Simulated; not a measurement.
Reactions of ClH$_{5}$O$_{2}$Si$_{2}$ (`O[SiH](O)[SiH2]Cl`).

Gas-phase electronic energies from the program, PBE0-D4/def2-TZVP geometries. CCSD(T)/CBS is the MP2 limit (def2-TZVPP, def2-QZVPP) plus CCSD(T) − MP2 in def2-TZVPP, frozen cores. This one scheme is used for every species. DFT in def2-TZVPP. def2 core potentials past Kr. For Ge, Sb outer-core shells are correlated without core-valence functions, which leaves a few kJ/mol of doubt a bond. Scalar relativity is left out up to krypton. One conformer a species, not always the lowest.

```csv
reaction,ωB97M-V (kJ/mol),r2SCAN-D4 (kJ/mol),PBE-D4 (kJ/mol),MP2/CBS(def2) (kJ/mol),CCSD(T)/CBS(def2) (kJ/mol)
`O[SiH](O)[SiH2]Cl` + NH₃ → `N[SiH](O)O` + `[SiH3]Cl`,-91,-83,-66,-92,-86
`O[SiH](O)[SiH2]Cl` + H₂ → `O[SiH](O)[SiH3]` + HCl,69,72,67,79,69
`O[SiH](O)[SiH2]Cl` + SiH₄ → `O[SiH](O)[SiH2][SiH3]` + HCl,84,76,63,88,80
`O[SiH](O)[SiH2]Cl` + H₂ → `O[SiH2][SiH2]Cl` + H₂O,86,89,79,89,83
`O[SiH](O)[SiH2]Cl` → `O[SiH2][SiH](O)Cl`,7,7,6,8,9
`O[SiH](O)[SiH2]Cl` + `[F][Sb]([SiH3])[SiH3]` → `O[SiH](O)[SiH2][SiH3]` + `[F][Sb]([SiH3])[Cl]`,33,25,19,38,31
`O[SiH](O)[SiH2]Cl` + `O[SiH](S)Cl` → `O[SiH](O)S[SiH](O)Cl` + `[SiH3]Cl`,-98,-94,-83,-105,-94
`O[SiH](O)[SiH2]Cl` + `CCN` → `CCN[SiH2]Cl` + `O[SiH2]O`,-89,-80,-67,-95,-86
`O[SiH](O)[SiH2]Cl` + CH₃NH₂ → `CN[SiH](O)O` + `[SiH3]Cl`,-94,-86,-70,-97,-90
`O[SiH](O)[SiH2]Cl` + `C[S][GeH2][Cl]` → `Cl[SiH2][S][GeH2][Cl]` + `C[SiH](O)O`,-150,-144,-131,-157,-145
```

Largest T1 diagnostic: 0.014, for `[F][Sb]([SiH3])[SiH3]`.

Wall-clock times of runs on species here (2 to 13 atoms): PBE-D4/def2-TZVPP single point (24 runs), 0.1 to 14 s each on 2 to 4 threads, plus one NVIDIA H100 GPU for 2 of the runs; PBE0-D4/def2-TZVP vibrational analysis (18 runs), 0.15 s to 6 min each on 2 to 4 threads, plus one NVIDIA H100 GPU for one of the runs. They ran on various AMD EPYC, Arm Neoverse and Intel Xeon processors (where recorded). Some hosts and some GPUs were shared with other jobs. The program was a development build.
